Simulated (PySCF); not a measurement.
## Computed properties of Ga(Me)3(NH3) (C₃H₁₂GaN), SMILES N.[CH3][Ga]([CH3])[CH3] (of its parts, which are bonded in the computed structure), neutral, multiplicity 1

Ga(Me)3(NH3) (C3H12GaN), SMILES N.[CH3][Ga]([CH3])[CH3] (of its parts, which are bonded in the computed structure), neutral, multiplicity 1. The structure is a stationary point at B3LYP-D3(BJ)/def2-SVP. The isomer is the one that the SMILES or the coordinates give; other isomers of the formula were not compared. Other conformers were not sampled. All values are computed for the isolated molecule unless a solvent is named; none is compared with measurement here.

**Structure.** The optimised structure has C3v symmetry. All 45 harmonic modes at B3LYP-D3(BJ)/def2-SVP (PySCF) are real, so it is a minimum.

**Vibrations.** The strongest infrared lines (harmonic, unscaled, degenerate partners summed) lie at 1161 cm⁻¹ (153 km/mol, H 83 %, N 17 %), 749 cm⁻¹ (145 km/mol, H 75 %, C 22 %), 550 cm⁻¹ (100 km/mol, C 54 %, H 25 %, Ga 21 %). The softest mode is at 71 cm⁻¹ and the zero-point energy is 90.2 kcal/mol.

**Electronic structure.** CAM-B3LYP/def2-TZVP (PySCF) places the frontier levels at -8.07 and 0.71 eV, a gap of 8.78 eV, and gives a dipole moment of 4.48 D and a mean polarisability of 77.8 bohr³. PBE/def2-TZVP (PySCF) at the same geometry gives -5.50 and -0.84 eV, so its gap is 4.12 eV narrower. An orbital gap is neither the optical nor the fundamental gap.

**Excitations.** TDA-M06-2X/def2-SVPD (PySCF) has S1 at 5.73 eV (216 nm, f = 0.059, bright); the most intense of the 6 singlets computed lies at 6.73 eV (f = 0.11). Strengths of degenerate partners are summed. T1 (TDA) is at 5.64 eV, 0.09 eV under S1. TDA-PBE/def2-SVPD (PySCF) puts S1 at 4.50 eV. No vertical singlet excitation falls in the visible range (under 3.1 eV).

**NMR.** GIAO shifts at PBE0/pcSseg-1 (PySCF) (non-relativistic, atoms alike by connectivity averaged): ¹³C at -5.7 ppm against TMS; ¹H from -0.2 to 1.6 ppm against TMS.
